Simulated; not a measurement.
Program: an electronic-structure code.

Input file:

```yaml
crystal:
  periodic: [false, false, false]
  atoms:
    - { symbol: B, position_ang: [0.065278, -0.056333, 0.198004] }
    - { symbol: H, position_ang: [0.161659, -0.640976, 1.242945] }
    - { symbol: C, position_ang: [1.3193, 0.039961, -0.773376] }
    - { symbol: H, position_ang: [1.51753, -0.94439, -1.205023] }
    - { symbol: H, position_ang: [1.158009, 0.726039, -1.610859] }
    - { symbol: H, position_ang: [2.220397, 0.353226, -0.239683] }
    - { symbol: Cl, position_ang: [-1.569798, -0.381118, -0.645746] }
    - { symbol: O, position_ang: [-0.16492, 1.563863, 0.781097] }
    - { symbol: H, position_ang: [-0.438466, 2.13747, 0.072765] }
    - { symbol: H, position_ang: [0.215278, 0.043667, 0.198004] }
basis:
  gaussian: { orbitals: def2-SVP }
hamiltonian:
  xc: hf
neb:
  order_check: false
  images: 7
  f_tol: 0.05
  max_iterations: 8
  final_atoms:
    - { symbol: B, position_ang: [-0.05530202, 0.66790459, -0.84543902] }
    - { symbol: H, position_ang: [-0.11625112, -0.02696397, 3.43571874] }
    - { symbol: C, position_ang: [1.37107051, 0.06514125, -1.10015799] }
    - { symbol: H, position_ang: [1.36084924, -1.00973108, -0.89970995] }
    - { symbol: H, position_ang: [1.66064214, 0.18532308, -2.14650578] }
    - { symbol: H, position_ang: [2.12400789, 0.53202468, -0.46515707] }
    - { symbol: Cl, position_ang: [-1.45117859, 0.13348713, -1.84927182] }
    - { symbol: O, position_ang: [-0.27891641, 1.5726356, 0.11363952] }
    - { symbol: H, position_ang: [-1.17304552, 1.86902091, 0.19197689] }
    - { symbol: H, position_ang: [-0.02747811, 0.38735982, 2.82050746] }
  initial_path: idpp
```

Launched with:

```bash
$ dft run input.yaml --threads 1 --pin off --max-ram 2048MiB --backend cpu --events-out ev --progress --plain --runs-dir out
```

Problem. Is this a sound run?

Solution. The last atom was typed 0.18 Å from the first. The program accepted the input, but its numbers aren't properties of this system. The run ended unconverged.

```
WARN: NEB end point (image 0): max|allowed force component| = 1.388e3 eV/Å (the criterion of neb.relax_end_points is 1.000e-2). That is over neb.f_tol: it is no minimum, so the barrier can be far off. Relax it first
NEB end point (image 8): max|allowed force component| = 1.556e-2 eV/Å (the criterion of neb.relax_end_points is 1.000e-2)
NEB iter   1: max|band force component| = 3.931e1 eV/Å  barrier→ = 0.0000 eV  barrier← = 203.2987 eV  Δτ_max = 0.2000 Å  (318 SCF iters)
NEB iter   2: max|band force component| = 6.072e0 eV/Å  barrier→ = 0.0000 eV  barrier← = 203.2987 eV  Δτ_max = 0.2000 Å  (229 SCF iters)
NEB iter   3: max|band force component| = 1.527e1 eV/Å  barrier→ = 0.0000 eV  barrier← = 203.2987 eV  Δτ_max = 0.1006 Å  (231 SCF iters)
NEB iter   4: max|band force component| = 2.115e0 eV/Å  barrier→ = 0.0000 eV  barrier← = 203.2987 eV  Δτ_max = 0.1833 Å  (228 SCF iters)
NEB iter   5: max|band force component| = 2.987e0 eV/Å  barrier→ = 0.0000 eV  barrier← = 203.2987 eV  Δτ_max = 0.0929 Å  (232 SCF iters)
NEB iter   6: max|band force component| = 2.096e0 eV/Å  barrier→ = 0.0000 eV  barrier← = 203.2987 eV  Δτ_max = 0.0959 Å  (235 SCF iters)
NEB iter   7: max|band force component| = 2.368e0 eV/Å  barrier→ = 0.0000 eV  barrier← = 203.2987 eV  Δτ_max = 0.0488 Å  (232 SCF iters)
NEB iter   8: max|band force component| = 2.369e0 eV/Å  barrier→ = 0.0000 eV  barrier← = 203.2987 eV  Δτ_max = 0.0488 Å  (223 SCF iters)
Error: NEB band did not converge after 8 iterations: max|band force component| = 2.37e0 eV/Å (threshold 5.0e-2); raise `neb.max_iterations` in a new run, which can start from the last band evaluated (`neb.initial_path`, with `crystal.atoms` and `neb.final_atoms` set to its first and last images), …
```

Timing: the run behind this (10 atoms in its input) lasted 66 s of wall time on one thread of Arm Neoverse V2, with a peak memory of 0.16 GiB. The host was shared, and the program was a development build.
